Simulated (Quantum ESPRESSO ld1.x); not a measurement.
Bk LXXV, configuration [Ar] 3d5.

Calculated with ld1.x of Quantum ESPRESSO 7.5: non-relativistic Kohn-Sham, LDA (Slater exchange, VWN5 correlation), spin-polarised, spherical densities, point nucleus; open shells are filled with parallel spins first; relativity is left out, which matters for an element this heavy.

Energy parts (Ry):
| part | energy |
|---|---|
| total | -46214.9811 |
| kinetic | 46210.0560 |
| electron-nucleus | -97203.5249 |
| Hartree | 5270.9444 |
| exchange-correlation | -492.4566 |

Orbitals (lengths in bohr, moments of r in powers of bohr; <r^-3> diverges for s and p1/2):
\begin{tabular}{lrrrrrr}
orbital & occ. & eigenvalue (Ry) & <r^-3> & <r^4> & <r^2> & <1/r> \\ \hline
1s up & 1 & -8657.20 & - & 2.649e-07 & 0.0003245 & 96.40 \\
1s down & 1 & -8657.08 & - & 2.649e-07 & 0.0003245 & 96.41 \\
2s up & 1 & -1853.65 & - & 0.00003986 & 0.004902 & 23.05 \\
2s down & 1 & -1850.69 & - & 0.00003978 & 0.004896 & 23.07 \\
2p up & 3 & -1812.73 & 33510 & 0.00002455 & 0.003590 & 23.07 \\
2p down & 3 & -1810.50 & 33580 & 0.00002447 & 0.003583 & 23.09 \\
3s up & 1 & -736.297 & - & 0.001050 & 0.02693 & 9.585 \\
3s down & 1 & -733.886 & - & 0.001057 & 0.02701 & 9.560 \\
3p up & 3 & -718.695 & 8557 & 0.0008833 & 0.02422 & 9.549 \\
3p down & 3 & -716.052 & 8503 & 0.0008901 & 0.02432 & 9.523 \\
3d up & 5 & -688.760 & 1574 & 0.0005247 & 0.01784 & 9.458 \\
3d down & 0 & -685.284 & 1569 & 0.0005304 & 0.01792 & 9.442 \\
4s up & 0 & -391.609 & - & 0.01143 & 0.09153 & 5.156 \\
4s down & 0 & -390.797 & - & 0.01151 & 0.09184 & 5.145 \\
4p up & 0 & -383.659 & 3288 & 0.01066 & 0.08770 & 5.125 \\
4p down & 0 & -382.786 & 3273 & 0.01075 & 0.08804 & 5.114 \\
4d up & 0 & -370.771 & 599.6 & 0.008708 & 0.07789 & 5.053 \\
4d down & 0 & -369.742 & 598.1 & 0.008796 & 0.07827 & 5.044 \\
\end{tabular}

The highest occupied level is 3d up at -9371.1 eV. For comparison, the ionisation energy in NIST's Atomic Spectra Database is 9420 eV (theoretical). In exact Kohn-Sham theory the highest level is minus the ionisation energy, but local and semilocal functionals leave it too shallow, through self-interaction and a potential that decays too fast; potentials with the right tail come closer. Summed over all electrons, <r^2> = 0.3207 bohr^2, which gives a Langevin (diamagnetic) susceptibility term of -0.254 x 10^-6 cm^3/mol. Virial ratio -V/T = 2.00011. Spin moment in Bohr magnetons: 5.

The calculation behind this took 0.62 s (wall time) on one thread (processor not recorded).
